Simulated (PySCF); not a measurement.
## A computed series M(CN)2

Computed with PySCF 2.14.0, TPSS, def2-SVP on the ligands, density fitting, scalar-relativistic core potentials, no spin-orbit coupling, vacuum. Each member is relaxed from one template within its symmetry. Distances are means of the shortest metal–ligand contacts, charges and spins Mulliken's; removal energies are rigid, with the ligand's formal charge and no counterpoise, so too large; for an anion taken off a cation in vacuum most of it is the attraction of opposite charges, and multiply charged cations can part far more cheaply with an electron moved from ligand to metal. lcecp potentials hold a fixed number of 4f electrons in the core, out of states, spins and gaps.

Order these by the M–CN distance, lowest first.
A. Sm, lcecp-0-SVP with ECP52
B. Pb, def2-SVP with ECP60
C. Ra, CRENBL with ECP78

B (2.303), A (2.542), C (2.739).

What else do they give?


```tsv
metal	basis on the metal	point group	M–CN (Å)	charge on M (e)	dipole (D)	removal of one CN (eV)	unstable modes (below −25 cm⁻¹)
Sm	lcecp-0-SVP with ECP52	C2v	2.542	0.98	7.62	7.11	not given
Pb	def2-SVP with ECP60	C2v	2.303	0.80	6.47	7.99	not given
Ra	CRENBL with ECP78	C2v	2.739	1.29	10.03	6.62	not given
```

Moved off a saddle point of the template and relaxed again: Sm, Pb, Ra. One start shape was tried for each, so a minimum needn't be the lowest isomer.

Time and hardware: 9 timed runs behind this (inputs of 5 atoms) took 0.8 s to 1.8 min of wall time each (median 18 s), on 2 threads of Arm Neoverse V1 or Intel Xeon Platinum 8581C (Emerald Rapids). The hosts were shared with other jobs.
